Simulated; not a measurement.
Cl₄Ta (SMILES [Cl][Ta+]([Cl])([Cl])[Cl]), charge +1, singlet, at a GFN2-xTB geometry (such geometries of metal compounds can be far from the true shape) (the multiplicity is a formal guess) (core potentials on Ta). Base run: BLYP/def2-SVP.

Geometry (Å):
```xyz
5

Ta     0.0000     0.0000     0.0000
Cl     1.7517    -0.5912    -1.1661
Cl     0.6118     0.4753     2.0439
Cl    -0.9226     1.7592    -0.9121
Cl    -1.4409    -1.6432     0.0342
```
Charge +1, spin multiplicity 1.
All else is at the program's defaults.
Base energy -1897.18775 Eh.

Variants of this job, named by their change:

```json
[
 {"change": "base", "ΔE vs base (eV)": "0.00", "<S^2>": "0.000"},
 {"change": "charge = 1; multiplicity = 3", "ΔE vs base (eV)": "4.58", "<S^2>": "2.002"},
 {"change": "charge = 3; multiplicity = 1", "ΔE vs base (eV)": "[?]", "<S^2>": "0.000"},
 {"change": "charge = 2; multiplicity = 4", "ΔE vs base (eV)": "20.86", "<S^2>": "3.754"},
 {"change": "charge = 0; multiplicity = 2", "ΔE vs base (eV)": "-6.11", "<S^2>": "0.752"},
 {"change": "charge = 2; multiplicity = 4; reference = restricted open-shell", "ΔE vs base (eV)": "[?]", "<S^2>": "3.750"},
 {"change": "charge = 0; multiplicity = 2; reference = restricted open-shell", "ΔE vs base (eV)": "-6.10", "<S^2>": "0.750"},
 {"change": "charge = 1; multiplicity = 5", "ΔE vs base (eV)": "9.67", "<S^2>": "6.004"},
 {"change": "reference = unrestricted", "ΔE vs base (eV)": "0.00", "<S^2>": "0.000"},
 {"change": "charge = 2; multiplicity = 2", "ΔE vs base (eV)": "[?]", "<S^2>": "[?]"}
]
```

Fill in the missing entries.


- charge = 3; multiplicity = 1, ΔE vs base (eV): 38.96
- charge = 2; multiplicity = 4; reference = restricted open-shell, ΔE vs base (eV): 20.89
- charge = 2; multiplicity = 2, ΔE vs base (eV): 16.43
- charge = 2; multiplicity = 2, <S^2>: 0.754

All states are at the same geometry, so the differences are vertical. Another spin state of an ion may lie lower. Anions depend strongly on diffuse functions, and one that lies above the neutral species isn't bound at this level. A row whose <S^2> is well above S(S+1) is a mixture of spin states.
